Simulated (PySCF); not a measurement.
# Distorted geometries of Ra(NH2)2

Ra(NH2)2 (singlet). PySCF 2.14.0, RKS TPSS, Ra CRENBL with ECP78, N def2-SVP, H def2-SVP; non-relativistic Hamiltonian with scalar-relativistic core potentials where named; density fitting; no spin-orbit coupling. Relaxed geometry:

```xyz
7

Ra   -0.0263    1.3476    0.0009
N     0.0737   -0.1721    1.9974
H     0.1303    0.0312    3.0074
H     0.0842   -1.2033    1.9646
N    -0.0712   -0.1707   -1.9974
H    -0.0593   -1.2018   -1.9646
H    -0.1124    0.0312   -3.0083
```

Q: Order these distorted geometries by energy above the relaxed one, lowest first.
A.
```xyz
7

Ra   -0.0851    1.5027   -0.1328
N    -0.1511   -0.1077    1.8135
H     0.0936    0.2376    3.2819
H     0.2281   -1.2794    2.0128
N     0.0119   -0.5708   -1.8342
H    -0.0114   -1.1975   -2.1062
H    -0.0669    0.0771   -3.0350
```
B.
```xyz
7

Ra   -0.0646    1.3677   -0.0370
N     0.0935   -0.1655    1.9630
H     0.1439    0.0367    3.0458
H     0.0655   -1.2040    1.9473
N    -0.0605   -0.2076   -2.0456
H    -0.0658   -1.2486   -1.9399
H    -0.0930    0.0835   -2.9337
```
C.
```xyz
7

Ra   -0.0228    1.3793    0.0253
N     0.0841   -0.2264    1.9839
H     0.1592    0.0562    2.9433
H     0.0846   -1.2101    1.9492
N    -0.0856   -0.1766   -1.9850
H    -0.0655   -1.1828   -1.9565
H    -0.1349    0.0225   -2.9602
```

A: C (0.13 eV), B (0.39 eV), A (9.71 eV).

Q: Which forces (eV/Å) act in the one that lies 9.71 eV up?

A: 
```
Ra    0.04  -1.75  -0.58
N     2.19  -2.87   5.12
H    -0.77  -0.82  -4.39
H    -1.41   4.09  -0.87
N     1.34  49.53  16.26
H    -1.66 -46.20 -19.53
H     0.27  -1.98   3.98
```
Forces carry noise of the integration grid, about 0.01 to 0.03 eV/Å.

No frequency check is given that shows the relaxed geometry to be a minimum.

Timing: 4 timed runs behind this (inputs of 7 atoms) took 2.6 to 92 s of wall time each, on 2 threads of Intel Xeon 6975P-C (Granite Rapids). The hosts were shared with other jobs.
